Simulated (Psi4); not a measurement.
HS2, charge -1, singlet, geometry from GFN2-xTB (a state made from the parent by changing its charge) (a gas-phase anion, which may not be bound at this level). Base run: Psi4 with MP2/6-31G.

Psi4 was given this input:
```
memory 2 GB

molecule mol {
-1 1
  S     0.948766   -0.464055   -0.020366
  S    -0.842986    0.498437    0.018662
  H    -1.692474   -0.550123    0.027260
}

set basis 6-31g
set reference rhf

energy('mp2')
print_variables()
```

Variants of this job, named by their change:

```csv
change,ΔE vs base (kcal/mol),SCF-reference <S^2>,SCF cycles
base,0.000,0.000,11
charge = -1; multiplicity = 5,193.0,6.012,16
charge = 0; multiplicity = 4,116.3,3.766,18
reference = unrestricted,0.000,0.000,11
charge = -2; multiplicity = 2,200.3,0.757,16
charge = -1; multiplicity = 3,71.0,2.010,16
charge = 0; multiplicity = 2,28.79,0.756,17
charge = 1; multiplicity = 1,238.6,0.000,12
```

Open shells are given as the SCF converged; they aren't shown to be the lowest states, and a large step between rows can be another state.

All states are at the same geometry, so the differences are vertical. Another spin state of an ion may lie lower. Anions depend strongly on diffuse functions, and one that lies above the neutral species isn't bound at this level. A row whose <S^2> is well above S(S+1) is a mixture of spin states.
